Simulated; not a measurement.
Species: Rf XIV. Configuration: [Rn] 5f5.

Calculated with a radial shooting solver on a logarithmic mesh with Libxc functionals: scalar-relativistic Kohn-Sham, PBEsol, spin-polarised, spherical densities, finite nucleus; open shells are filled with parallel spins first (spin-orbit coupling, left out, can overturn this in heavy ions); Fermi nuclear charge, rms radius 5.95 fm (estimated from 0.836 A^(1/3) + 0.57 fm).

Energy parts (eV):
part                       energy
total                 -1044884.18
kinetic                1307151.71
electron-nucleus      -2692764.66
Hartree                 356304.13
exchange-correlation    -15575.36

Orbitals (lengths in bohr, moments of r in powers of bohr; <r^-3> diverges for s and p1/2; r(90%) holds 90 % of the orbital's charge):
| orbital | occ. | eigenvalue (eV) | <r^-3> | <1/r> | <r^4> | r(90%) |
|---|---|---|---|---|---|---|
| 1s down | 1 | -157866.6 | - | 156.2 | 9.873e-08 | 0.0212 |
| 1s up | 1 | -157866.6 | - | 156.2 | 9.873e-08 | 0.0212 |
| 2s up | 1 | -31244.02 | - | 36.91 | 0.00001264 | 0.0742 |
| 2s down | 1 | -31243.95 | - | 36.91 | 0.00001264 | 0.0742 |
| 2p up | 3 | -24683.01 | 81610 | 28.35 | 0.00001339 | 0.0752 |
| 2p down | 3 | -24682.94 | 81610 | 28.35 | 0.00001339 | 0.0752 |
| 3s up | 1 | -8394.414 | - | 13.39 | 0.0004451 | 0.180 |
| 3s down | 1 | -8393.165 | - | 13.39 | 0.0004450 | 0.180 |
| 3p up | 3 | -6621.328 | 20800 | 11.04 | 0.0005949 | 0.194 |
| 3p down | 3 | -6619.981 | 20800 | 11.04 | 0.0005948 | 0.194 |
| 3d up | 5 | -5367.920 | 2027 | 10.07 | 0.0004697 | 0.183 |
| 3d down | 5 | -5366.829 | 2027 | 10.07 | 0.0004696 | 0.183 |
| 4s up | 1 | -2486.071 | - | 5.880 | 0.008466 | 0.373 |
| 4s down | 1 | -2485.250 | - | 5.879 | 0.008466 | 0.373 |
| 4p up | 3 | -1909.286 | 5843 | 4.968 | 0.01271 | 0.414 |
| 4p down | 3 | -1908.568 | 5842 | 4.968 | 0.01269 | 0.414 |
| 4d up | 5 | -1431.523 | 531.5 | 4.473 | 0.01547 | 0.437 |
| 4d down | 5 | -1430.708 | 531.5 | 4.473 | 0.01544 | 0.437 |
| 4f up | 7 | -962.1643 | 124.0 | 4.133 | 0.01488 | 0.434 |
| 4f down | 7 | -960.9347 | 124.0 | 4.134 | 0.01483 | 0.434 |
| 5s up | 1 | -792.0932 | - | 2.769 | 0.1271 | 0.732 |
| 5s down | 1 | -788.4663 | - | 2.776 | 0.1264 | 0.731 |
| 5p up | 3 | -601.2659 | 1621 | 2.345 | 0.2120 | 0.833 |
| 5p down | 3 | -596.8815 | 1630 | 2.351 | 0.2112 | 0.832 |
| 5d up | 5 | -429.1152 | 131.6 | 2.022 | 0.3509 | 0.948 |
| 5d down | 5 | -424.4050 | 132.1 | 2.025 | 0.3517 | 0.949 |
| 6s up | 1 | -304.5003 | - | 1.353 | 1.730 | 1.40 |
| 6s down | 1 | -301.2575 | - | 1.343 | 1.768 | 1.41 |
| 5f up | 5 | -264.7479 | 23.28 | 1.659 | 0.7309 | 1.15 |
| 5f down | 0 | -260.1797 | 23.19 | 1.654 | 0.7491 | 1.15 |
| 6p up | 3 | -243.0187 | 442.7 | 1.145 | 3.067 | 1.62 |
| 6p down | 3 | -240.7638 | 432.5 | 1.134 | 3.141 | 1.63 |

The highest occupied level is 6p down at -240.76 eV. The configuration is held as typed, so some empty levels lie below it. Summed over all electrons, <r^2> = 26.05 bohr^2, which gives a Langevin (diamagnetic) susceptibility term of -20.6 x 10^-6 cm^3/mol. The spin density at the nucleus is -31.6 e/bohr^3 (1s 0.1, 2s -10.1, 3s -55.7, 4s 45.5, 5s -152.9, 6s 141.4). The electron density at the nucleus is 1.948e+07 e/bohr^3 (large components only). The density falls to 0.001 e/bohr^3 at r = 2.39 bohr. For comparison, the ionisation energy in NIST's Atomic Spectra Database is 275 eV (theoretical). In exact Kohn-Sham theory the highest level is minus the ionisation energy, but local and semilocal functionals leave it too shallow, through self-interaction and a potential that decays too fast; potentials with the right tail come closer. Spin moment in Bohr magnetons: 5.

Run time: the calculation behind this needed 0.3 s on one thread (processor not recorded).
